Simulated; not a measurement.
Total energies of C2H5AlFGa, SMILES `C=[C](F)[GaH][AlH2]`.

```xyz
10

C     0.3881   -2.3553   -0.2472
C     0.1338   -1.1601    0.2727
F    -0.0843   -1.0872    1.6142
Ga    0.0365    0.5449   -0.7286
Al   -0.4791    2.6760    0.5012
H     0.4246   -3.2538    0.3618
H     0.5657   -2.4434   -1.3109
H     0.3104    0.3339   -2.2676
H    -1.9795    3.1710    0.6920
H     0.6839    3.5739    1.1124
```

Total charge 0; spin multiplicity 1. Correlated methods include outer-core shells of Ga, which these sets cover unevenly. Scalar relativity is left out up to krypton. The structure was optimised at the PBE0-D4/def2-TZVP level. It is one conformer, not always the lowest. Basis def2-TZVPP.

RPA on PBE orbitals: Hartree–Fock energy of these orbitals -2343.19777 Eh, correlation -1.42300 Eh (frozen core).

```csv
functional,energy without D4 (Eh),D4 term (kJ/mol)
LDA (SPW92),-2340.90322,–
ωB97X-V,-2346.09319,–
```

(1) Give the same for PBE, revPBE, BLYP, r2SCAN, B97M-V, PBE0, B3LYP, r2SCANh, r2SCAN0, HSE06 (plane-wave form), BHLYP, CAM-B3LYP, LC-ωPBE, ωB97M-V, B2PLYP, PBE-QIDH. (Best estimate.)

B3LYP takes the VWN-RPA correlation (the form of Gaussian; ORCA's B3LYP/G). HSE06 is the plane-wave form, built on full-range PBE exchange. The double hybrids freeze the cores in their second-order part.

Results:

(1) Computed: 
| functional | energy without D4 (Eh) | D4 term (kJ/mol) |
| --- | --- | --- |
| PBE | -2345.73489 | -20.1 |
| revPBE | -2346.11948 | -54.5 |
| BLYP | -2346.39856 | -43.0 |
| r2SCAN | -2346.23785 | -4.8 |
| B97M-V | -2345.91325 | – |
| PBE0 | -2345.80449 | -17.2 |
| B3LYP | -2346.44951 | -32.7 |
| r2SCANh | -2346.21517 | -5.3 |
| r2SCAN0 | -2346.18302 | -5.9 |
| HSE06 (plane-wave form) | -2345.78902 | -16.3 |
| BHLYP | -2346.25651 | -28.1 |
| CAM-B3LYP | -2346.42314 | -17.8 |
| LC-ωPBE | -2345.92024 | – |
| ωB97M-V | -2346.17871 | – |
| B2PLYP | -2345.75861 | – |
| PBE-QIDH | -2345.35003 | – |

LC-ωPBE has ω = 0.4 bohr⁻¹.

Wall-clock times of runs on this molecule (10 atoms): LC-wPBE/def2-TZVPP single point, 4.3 s; PBE0-D4/def2-TZVPP single point, 5.5 s; wB97X-V/def2-TZVPP single point, 12 s; wB97M-V/def2-TZVPP single point, 18 s; PBE0-D4/def2-TZVP relaxation, 2.4 min; PBE0-D4/def2-TZVP vibrational analysis, 4.3 min. They ran on 4 threads of Arm Neoverse V1. The hosts were shared with other jobs. The program was a development build.
